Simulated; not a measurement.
Consider the ligand exchange at the Si–O bond: `F[SiH]([SeH])O[SiH3]` + `CS[Si]O` → `CS[Si]O[SiH3]` + `O[SiH](F)[SeH]`.

Calculated with an electronic-structure code (gas phase, PBE0-D4/def2-TZVP geometries, no zero-point term in ΔE). CBS: MP2 limit from def2 TZ/QZ plus the TZ coupled-cluster correction, frozen cores. This one scheme is used for every species. Functionals use def2-TZVPP. B3LYP here is the variant with VWN-RPA as its local correlation; programs differ in this. For Se outer-core shells are correlated without core-valence functions, which leaves a few kJ/mol of doubt a bond. Scalar relativity is left out up to krypton. Each species was taken in one conformer, which may not be the lowest.

| level | ΔE (kcal/mol) | difference from CCSD(T)/CBS |
| --- | --- | --- |
| PBE-D4 | 1.3 | -0.9 |
| r2SCAN-D4 | 1.7 | -0.5 |
| ωB97X-V | 2.1 | -0.1 |
| ωB97M-V | 2.0 | -0.2 |
| PBE0 | 1.8 | -0.4 |
| B3LYP | 1.4 | -0.8 |
| HF/def2-TZVPP | 2.4 | 0.2 |
| MP2/def2-TZVPP | 1.9 | -0.3 |
| CCSD(T)/def2-TZVPP | 1.7 | -0.5 |
| CCSD/CBS(def2) | 2.4 | 0.2 |
| CCSD(T)/CBS | 2.2 | 0 |

Largest T1 diagnostic among the species: 0.014.

CCSD(T)/CBS has its own doubt, a few kJ/mol and more with outer-core shells, so smaller differences from it don't rank the levels.

Wall-clock times of runs on species here (7 to 11 atoms): PBE-D4/def2-TZVPP single point (4 runs), 1.6 to 2.2 s each; PBE0-D4/def2-TZVP vibrational analysis (3 runs), 67 s to 2.3 min each. They ran on 2 to 4 threads of various AMD EPYC and Intel Xeon processors (where recorded). Some hosts were shared, so the times are rough. The program was a development build.
